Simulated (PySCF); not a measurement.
C5H16Si2: core ionisation energies

SiHMe2(SiMe3), C₅H₁₆Si₂.
Cartesian coordinates in Å at the PBE0-D3(BJ)/def2-SVP level; atoms count from 1:
```
atom  x, y, z in Å
Si1    0.6328    1.0949    0.7174
H2     0.6389    1.1394    2.2209
C3     2.4243    1.0568    0.1130
H4     2.9813    1.9454    0.4500
H5     2.4607    1.0296   -0.9876
H6     2.9489    0.1653    0.4909
C7    -0.2311    2.6488    0.0741
H8    -1.2681    2.7058    0.4397
H9    -0.2611    2.6456   -1.0269
H10    0.2936    3.5618    0.3969
Si11  -0.5031   -0.8335   -0.0018
C12   -2.3414   -0.6919    0.4104
C13   -0.2971   -0.9919   -1.8749
C14    0.2184   -2.3641    0.8367
H15   -2.8911   -1.5867    0.0754
H16   -2.7904    0.1845   -0.0834
H17   -2.4978   -0.5846    1.4952
H18   -0.7020   -0.1099   -2.3957
H19    0.7646   -1.0895   -2.1515
H20   -0.8279   -1.8798   -2.2559
H21    1.2930   -2.4702    0.6191
H22    0.1004   -2.3084    1.9299
H23   -0.2887   -3.2777    0.4860
```

Computed with delta-SCF UKS SCAN, pcX-2 on the ionised atom, pcseg-1 elsewhere, spin-free X2C (PySCF). Each binding energy is the total energy of the core-ionised species, with the hole localised on one atom, minus that of the ground state; both are solved self-consistently, so orbital relaxation is included.

**Question.** What binding energy does each computed site have?

**Answer.** 
```tsv
atom(s)	bonded to	level	binding energy (eV)	2p1/2 (eV)	above the level's lowest (eV)	count
Si1	2 C, H and Si	Si 1s	1845.25	–	+0.06	1
Si11	3 C and Si	Si 1s	1845.19	–	0.00	1
C3/C7	3 H and Si	C 1s	289.83	–	+0.09	2
C12/C13/C14	3 H and Si	C 1s	289.74	–	0.00	3
Si1	2 C, H and Si	Si 2p3/2	105.53	106.16	+0.11	1
Si11	3 C and Si	Si 2p3/2	105.42	106.04	0.00	1
```

The 2 C 1s values lie within 0.09 eV of each other; Gaussian lines of 0.5 eV full width would blend them into one maximum.

The 2 Si 1s values lie within 0.06 eV of each other; Gaussian lines of 0.5 eV full width would blend them into one maximum.

The 2 Si 2p3/2 values lie within 0.11 eV of each other.

**Question.** Which effective nuclear charge Zeff reproduces each element's mean 1s value in the hydrogen-like formula E = 13.606 eV × Zeff²?

**Answer.** C (Z = 6): mean 289.8 eV, Zeff = 4.61, Z − Zeff = 1.39; Si (Z = 14): mean 1845.2 eV, Zeff = 11.65, Z − Zeff = 2.35. Means run over the listed sites, weighted by atom count.

Topologically equivalent atoms share the value of their first member; where this conformer doesn't relate them by symmetry, their own values could differ. 2p3/2 and 2p1/2 are the ΔSCF energy of one spin-free 2p hole plus the eigenvalues of a spin–orbit and ligand-field matrix of the shell. 2p1/2 minus 2p3/2 (ligand field included): Si 0.62 eV. Isolated species at its PBE0-D3(BJ)/def2-SVP geometry, gas phase.

Hardware: 2 threads, Intel Xeon Platinum 8259CL at 2.50 GHz (x86_64), no GPU, shared host with 96 logical CPUs at a one-minute load of 48. Cost: 79 s wall, 3.3 min CPU, 1.1 GiB resident at most.
